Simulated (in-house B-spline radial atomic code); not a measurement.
The outermost shell (largest non-relativistic mean radius) with and without relativity; Dirac values are averaged over j. Computed with an all-electron radial atomic-structure program (B-spline basis): non-relativistic Hartree-Fock and Dirac-Hartree-Fock, averages of the configuration (point nuclei without relativity, finite nuclei with it).

| ion | configuration | outermost shell | radius non-relativistic (bohr) | radius Dirac (bohr) | radius change (%) | level non-relativistic (eV) | level Dirac (eV) | spin-orbit splitting (eV) |
| --- | --- | --- | --- | --- | --- | --- | --- | --- |
| B+ | [He] 2s2 | 2s | 1.7982 | 1.7976 | -0.031842 | -23.778 | -23.785 | - |
| F+ | [He] 2s2 2p4 | 2p | 0.9736 | 0.97343 | -0.017422 | -38.704 | -38.693 | 0.076582 |
| Ar+ | [Ne] 3s2 3p5 | ? | ? | ? | ? | ? | ? | ? |
| Xe+ | [Kr] 4d10 5s2 5p5 | 5p | 2.2217 | 2.1975 | -1.089 | -21.395 | -21.484 | 1.5081 |
| Am+ | [Rn] 5f7 7s1 | ? | ? | ? | ? | ? | ? | ? |
| Cf+ | [Rn] 5f10 7s1 | 7s | 4.4677 | 3.7971 | -15.01 | -9.553 | -11.321 | - |

Problem. Fill in the row of Ar+.

Solution. outermost shell: 3p; radius non-relativistic (bohr): 1.5585; radius Dirac (bohr): 1.5574; radius change (%): -0.064762; level non-relativistic (eV): -28.445; level Dirac (eV): -28.432; spin-orbit splitting (eV): 0.21573.

Problem. Fill in the row of Am+.

Solution. outermost shell: 7s; radius non-relativistic (bohr): 4.5827; radius Dirac (bohr): 3.9513; radius change (%): -13.779; level non-relativistic (eV): -9.318; level Dirac (eV): -10.883.

Problem. Which member changes most?

Solution. Californium (Cf+): its 7s shell contracts by 15.0 %.

Cost: 12 timed runs behind this needed 0.02 to 2.4 s of wall time each (median 0.32 s), on one thread (processor not recorded).
